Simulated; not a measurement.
Molecular dynamics of GeH₆O₂

Input file:

```yaml
crystal:
  periodic: [false, false, false]
  atoms:
    - { symbol: Ge, position_ang: [0.069498, -0.292116, 0.003231] }
    - { symbol: O, position_ang: [-0.317786, -0.849703, 1.917581] }
    - { symbol: H, position_ang: [-0.374827, -1.814031, 2.025284] }
    - { symbol: H, position_ang: [1.112644, -0.967877, -0.887938] }
    - { symbol: H, position_ang: [-0.278833, 1.194464, -0.117794] }
    - { symbol: O, position_ang: [-1.352761, -1.232584, -0.586387] }
    - { symbol: H, position_ang: [-2.177792, -0.946333, -0.172027] }
    - { symbol: H, position_ang: [1.468671, 0.097311, 1.205858] }
    - { symbol: H, position_ang: [0.773485, -0.427331, 1.860292] }
basis:
  gaussian: { orbitals: def2-SVP }
hamiltonian:
  xc: r2scan
  dispersion: d4
md:
  timestep: 0.5
  n_steps: 200
  ensemble: nve
  temperature: 300.0
  initial_velocities: maxwell_boltzmann
  seed: 9723
```

Launched with:

```bash
$ dft run input.yaml --threads 2 --pin off --max-ram 3072MiB --backend cpu --events-out ev --progress --plain --runs-dir out
```

It starts at the highest image of a converged band. Of that band: The profile has 2 maxima (images 3, 5) with wells between them (image 4): this band takes more than one step, which may be the mechanism or a detour left from its start path. Neighbouring images differ by up to 1.7 eV, so the band resolves the path poorly. A vibrational analysis at the climbing image gives one clearly imaginary mode, 1180i cm⁻¹: a first-order saddle point.

Output, in part (step lines, the closing report, with atoms numbered from 0):

```
md step     0: t =     0.00 fs  T =   300.0 K  F+E_penalty+E_count = -60695.96195491 eV  E_kin = 0.271446 eV  conserved = -60695.69050892 eV  (28 SCF iters)
md step     1: t =     0.50 fs  T =   291.5 K  F+E_penalty+E_count = -60695.95421021 eV  E_kin = 0.263780 eV  conserved = -60695.69043008 eV  (32 SCF iters)
md step     2: t =     1.00 fs  T =   267.8 K  F+E_penalty+E_count = -60695.93249992 eV  E_kin = 0.242332 eV  conserved = -60695.69016777 eV  (32 SCF iters)
md step     3: t =     1.50 fs  T =   233.5 K  F+E_penalty+E_count = -60695.90104538 eV  E_kin = 0.211251 eV  conserved = -60695.68979481 eV  (31 SCF iters)
md step     4: t =     2.00 fs  T =   195.0 K  F+E_penalty+E_count = -60695.86579974 eV  E_kin = 0.176398 eV  conserved = -60695.68940167 eV  (31 SCF iters)
md step     5: t =     2.50 fs  T =   159.1 K  F+E_penalty+E_count = -60695.83300747 eV  E_kin = 0.143931 eV  conserved = -60695.68907632 eV  (31 SCF iters)
md step     6: t =     3.00 fs  T =   131.4 K  F+E_penalty+E_count = -60695.80781789 eV  E_kin = 0.118933 eV  conserved = -60695.68888455 eV  (32 SCF iters)
md step     7: t =     3.50 fs  T =   115.4 K  F+E_penalty+E_count = -60695.79325768 eV  E_kin = 0.104403 eV  conserved = -60695.68885440 eV  (31 SCF iters)
[... lines left out ...]
Total energy: -60697.34568106 eV, -2230.5863116405 hartree
Atom 0 at    -0.133919    -0.487858     0.101288 Å, force     0.305601    -0.093418     0.365095 eV/Å
Atom 1 at    -0.390706    -0.867864     1.889911 Å, force     0.364561    -0.155510    -1.385138 eV/Å
Atom 2 at     0.377543    -1.424169     2.118967 Å, force    -0.451305     0.055533     0.086300 eV/Å
Atom 3 at     1.114315    -1.257173    -0.407549 Å, force    -0.179904     0.163086     0.280925 eV/Å
Atom 4 at    -0.086441     1.033644     0.059375 Å, force     0.088032     0.265275     0.037455 eV/Å
Atom 5 at    -1.313119    -0.936363    -1.169001 Å, force    -0.240424    -0.072117     0.562709 eV/Å
Atom 6 at    -2.061333    -0.318839    -1.198171 Å, force     0.113479    -0.162829     0.052661 eV/Å
Atom 7 at     8.388896     4.224687     3.229893 Å, force     0.554940    -0.461742     0.668051 eV/Å
Atom 8 at     7.975487     4.568604     2.732245 Å, force    -0.554979     0.461723    -0.668058 eV/Å
Dipole moment:     0.153617     0.116482    -0.008239 e Å
```

The steps, from the saved trajectory:

| time (fs) | T (K) | potential energy less start (eV) | conserved less start (meV/atom) |
| --- | --- | --- | --- |
| 0 | 300 | 0.000 | 0.00 |
| 3 | 131 | 0.154 | 0.18 |
| 6 | 171 | 0.118 | 0.12 |
| 9 | 279 | 0.020 | 0.09 |
| 12 | 426 | -0.112 | 0.18 |
| 15 | 818 | -0.467 | 0.12 |
| 18 | 1216 | -0.829 | 0.04 |
| 21 | 1603 | -1.179 | 0.00 |
| 24 | 1789 | -1.347 | 0.09 |
| 27 | 1796 | -1.353 | 0.14 |
| 30 | 1819 | -1.374 | 0.01 |
| 33 | 1590 | -1.167 | 0.07 |
| 36 | 1463 | -1.052 | 0.07 |
| 39 | 1523 | -1.106 | 0.12 |
| 42 | 1646 | -1.216 | 0.20 |
| 45 | 1930 | -1.475 | -0.01 |
| 48 | 1947 | -1.490 | -0.05 |
| 51 | 1799 | -1.355 | 0.11 |
| 54 | 1729 | -1.292 | 0.14 |
| 57 | 1582 | -1.159 | 0.16 |
| 60 | 1606 | -1.181 | 0.03 |
| 63 | 1575 | -1.154 | 0.01 |
| 66 | 1504 | -1.088 | 0.12 |
| 69 | 1604 | -1.179 | 0.13 |
| 72 | 1647 | -1.217 | 0.19 |
| 75 | 1871 | -1.421 | -0.01 |
| 78 | 1970 | -1.511 | -0.08 |
| 81 | 1753 | -1.313 | 0.14 |
| 84 | 1586 | -1.163 | 0.11 |
| 87 | 1330 | -0.931 | 0.15 |
| 90 | 1367 | -0.965 | 0.07 |
| 93 | 1637 | -1.210 | -0.04 |
| 96 | 1715 | -1.280 | 0.11 |
| 99 | 1807 | -1.362 | 0.11 |

The run went to its last step. The conserved energy stayed within 0.23 meV per atom of its start (net change -0.041 meV per atom), so the integration is sound. The kinetic energy rose, since the run started high on the potential surface and went downhill. It ends in pieces (GeH4O2 + H2), so much of that is their flight and rotation, not heat. A run of 0.1 ps of so small a system gives no equilibrium averages. The orbitals stay closed-shell, which can raise the energy where a bond breaks towards radicals; this wasn't checked here.

Between its relaxed ends the band would form Ge1–H8, O2–H9 and break Ge1–O2, H8–H9. These pairs go: Ge1–H8 1.89 → 10.23 Å, O2–H9 1.17 → 10.01 Å, Ge1–O2 2.03 → 1.85 Å, H8–H9 1.09 → 0.73 Å. In the last frame they stand as before the step (other bonds may differ from the relaxed reactants and products). It ends as GeH4O2 + H2. Pairs count as bonded within 1.25 times the sum of covalent radii (0.12 Å more for H–H).

Last frame:

```xyz
9
Properties=species:S:1:pos:R:3
Ge -0.134 -0.488 0.101
O -0.391 -0.868 1.890
H 0.378 -1.424 2.119
H 1.114 -1.257 -0.407
H -0.086 1.034 0.059
O -1.313 -0.936 -1.169
H -2.061 -0.319 -1.198
H 8.389 4.225 3.230
H 7.976 4.569 2.732
```

Time of the run: 7.5 min on 2 threads of Arm Neoverse V1 (shared host), peak memory 0.14 GiB.
